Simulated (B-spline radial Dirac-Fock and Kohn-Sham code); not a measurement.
# Diagram lines of Fr²⁹⁺

System: francium as Fr²⁹⁺, [Kr] 4d10 4f12.

Model: Dirac-Fock energy differences between relaxed states, corrected for Breit and QED terms. Program: an atomic code on a B-spline grid. A line energy is the difference of two single-hole energies; the list is a selection of electric-dipole transitions between resolved j subshells. The model has no electron correlation.

| line | energy (keV) | wavelength (Å) |
| --- | --- | --- |
| Kβ2' | 100.373 | 0.12352 |
| Kβ2'' | 100.198 | 0.12374 |
| Kβ1 | 97.500 | 0.12716 |
| Kβ3 | 96.838 | 0.12803 |
| Kα1 | 86.114 | 0.14398 |
| Kα2 | 83.237 | 0.14895 |
| Lγ3 | 17.873 | 0.69368 |
| Lγ2 | 17.698 | 0.70057 |
| Lγ1 | 17.375 | 0.71359 |
| Lγ5 | 16.814 | 0.73739 |
| Lβ3 | 15.000 | 0.82654 |
| Lβ1 | 14.791 | 0.83826 |

Values without a named source are computed, but for edge energies of neutral atoms, which are taken from tables.
